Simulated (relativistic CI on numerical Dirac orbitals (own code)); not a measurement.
# What each ingredient does to the levels of Lv48+

Base calculation: Dirac-Coulomb-Breit CI, orbitals from a KLI potential per configuration, QED by a radiative potential, unscaled Slater integrals.

CI space (outside the closed core [Kr] 4d10): 4f¹⁴5s²5p⁶, 4f¹⁴5s²5p⁵5d, 4f¹⁴5s²5p⁵5f, 4f¹⁴5s5p⁶5d, 4f¹⁴5s²5p⁵5g, 4f¹⁴5s5p⁶5f, 4f¹⁴5s²5p⁵6s, 4f¹⁴5s5p⁶5g, 4f¹⁴5s²5p⁵6p, 4f¹⁴5s²5p⁵6d, 4f¹⁴5s5p⁶6s, 4f¹³5s²5p⁶5d, 4f¹⁴5s²5p⁵6f, 4f¹⁴5s5p⁶6p, 4f¹⁴5s²5p⁵7s, 4f¹⁴5p⁶5d², 4f¹⁴5p⁵5d³, 4f¹⁴5p⁵5d²5f, 4f¹⁴5p⁵5d²5g, 4f¹⁴5p⁵5d²6s, 4f¹⁴5p⁶5f², 4f¹⁴5p⁵5d5f², 4f¹⁴5p⁵5f³, 4f¹⁴5p⁵5f²5g, 4f¹⁴5p⁵5f²6s, 4f¹⁴5p⁶5g², 4f¹⁴5p⁵5d5g², 4f¹⁴5p⁵5f5g², 4f¹⁴5p⁵5g³, 4f¹⁴5p⁵5g²6s. Double excitations out of closed p, d and f shells are left out; levels of such configurations are missing from the list, as are those of other unlisted configurations, and high levels can miss mixing partners. These lack a partner that the ground configuration has and come out too high: 4f¹⁴5s²5p⁵6p, 4f¹⁴5s²5p⁵6d, 4f¹³5s²5p⁶5d, 4f¹⁴5s²5p⁵6f, 4f¹⁴5s²5p⁵7s.

Variants: (1) valence Slater integrals scaled by 0.9; (2) configuration mixing switched off; (3) non-relativistic limit. Shifts of the energy above 4f¹⁴5s²5p⁶ ¹S0, in eV, for the lowest level and the first level of each name with at least 55 % of one term (blank where a level changes its place among those of its configuration and J or its character, or is not in the variant):

```
            Level     Base    Δ(1)    Δ(2)     Δ(3)
   4f¹⁴5s²5p⁶ ¹S0    0.000   0.000   0.000    0.000
4f¹⁴5s²5p⁵5d ³P°0  174.571  +0.831  -0.272  -14.193
4f¹⁴5s²5p⁵5d ³P°1  180.295  +0.362  -0.270  -19.916
4f¹⁴5s²5p⁵5d ³F°4  230.918  +0.496  -0.020  -67.276
4f¹⁴5s²5p⁵5d ³D°3  238.297  -0.263  -0.253  -67.212
4f¹⁴5s²5p⁵5d ¹P°1  256.237  -2.061  -0.090         
 4f¹⁴5s²5p⁵5f ³D1  461.104  +0.760  +0.800  -67.185
 4f¹⁴5s²5p⁵5f ³D2  466.493  +0.290  +0.348  -72.574
 4f¹⁴5s²5p⁵5f ³G4  466.913  +0.089  -0.143  -72.648
 4f¹⁴5s²5p⁵5f ³G5  479.031  +0.341  -0.110  -84.766
 4f¹⁴5s²5p⁵5f ³F4  485.471  -0.313  -0.229         
 4f¹⁴5s²5p⁵5f ¹D2  488.701  -0.716  -0.006         
4f¹⁴5s²5p⁵5d ³F°2  513.599  +0.440  +0.207         
4f¹⁴5s²5p⁵6s ³P°2  576.787  +0.061  -0.320
```

At this charge energies of transitions that change n are usually good to better than 1 %, and those within a shell (Δn = 0) to a few per cent.

Ionisation energy from the two ground configurations alone: base 2121.55 eV.

LS names give the leading component of a level, which can be under half, so a name can repeat, a term be missing and a line seem to break the LS rules.

Run times: 4 timed runs behind this needed 4.1 to 7.3 s of wall time each, on one thread of AMD EPYC 7B13 (Zen 3). The hosts were shared with other jobs, which can slow a run.
